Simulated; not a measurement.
Input:

Input:
```yaml
crystal:
  periodic: [false, false, false]
  atoms:
    - {symbol: Cs, position_ang: [-0.00000000, -0.00000000, -0.30204412]}
    - {symbol: O, position_ang: [0.00000000, 0.00000000, 2.07655333]}
basis:
  gaussian:
    orbitals: def2-SVP
magnetization: {spin_polarized: true, initial_magnetization: 1}
correlation: {method: ccsdt_q, electrons: outside_noble_gas}
```

Q: What final total energy does it print?

A: -94.77142 Eh (CCSDT(Q)/def2-SVP). The basis has 38 functions.
